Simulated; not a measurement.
Consider the cleavage of the Zn–Si bond: `[CH3][Zn][SiH2]N` + H₂Te → `[CH3][Zn][TeH]` + `N[SiH3]`.

Gas-phase electronic energies from the program, PBE0-D4/def2-TZVP geometries. CBS: MP2 limit from def2 TZ/QZ plus the TZ coupled-cluster correction, frozen cores. This one scheme is used for every species. DFT in def2-TZVPP. B3LYP here is the variant with VWN-RPA as its local correlation; programs differ in this. def2 core potentials past Kr. For Te outer-core shells are correlated without core-valence functions, which leaves a few kJ/mol of doubt a bond. Scalar relativity is left out up to krypton. One conformer a species, not always the lowest.

(1) Is it downhill or uphill in electronic energy at CCSD(T)/CBS, and by how much? (An estimate is asked.)

(2) What do these levels give: BLYP-D4, r2SCAN-D4, B97M-V, r2SCAN0-D4, BHLYP-D4, ωB97M-V, revPBE, BLYP, B3LYP, r2SCANh, MP2/def2-SVP, HF/def2-TZVPP? (Best estimate.)

Largest T1 diagnostic among the species: 0.013.

Answers

(1) The calculation gave: Downhill: ΔE = -29.2 kcal/mol.

(2) The calculation gave: BLYP-D4 -25.3, r2SCAN-D4 -27.2, B97M-V -24.5, r2SCAN0-D4 -28.7, BHLYP-D4 -29.8, ωB97M-V -27.3, revPBE -24.6, BLYP -25.6, B3LYP -27.2, r2SCANh -27.9, MP2/def2-SVP -30.3, HF/def2-TZVPP -33.6 kcal/mol.

From r2SCAN to r2SCAN0 (25 % exact exchange), in def2-TZVPP and without D4, ΔE moves by −1.5 kcal/mol. Leaving LDA and LC-ωPBE aside and taking each functional with its dispersion term where it has one, the values, not all of them listed here, spread over 5.6 kcal/mol, from BHLYP-D4 to revPBE-D4. In def2-TZVPP, CCSD(T) changes the Hartree–Fock value by +6.3 kcal/mol (the triples alone add +0.5 kcal/mol) and MP2 by +3.7 kcal/mol.

Wall times of runs on species here (3 to 11 atoms): CCSD(T)/def2-SVP single point (2 runs), 0.25 to 0.3 s each; PBE0-D4/def2-TZVPP single point (4 runs), 0.25 to 3.4 s each; CCSD(T)/def2-TZVPP single point (2 runs), 0.75 to 3.6 s each; PBE0-D4/def2-TZVP vibrational analysis (4 runs), 1.5 s to 2.3 min each. They ran on 2 to 4 threads of Arm Neoverse V2 (where recorded). Some hosts were shared, so the times are rough. The program was a development build.
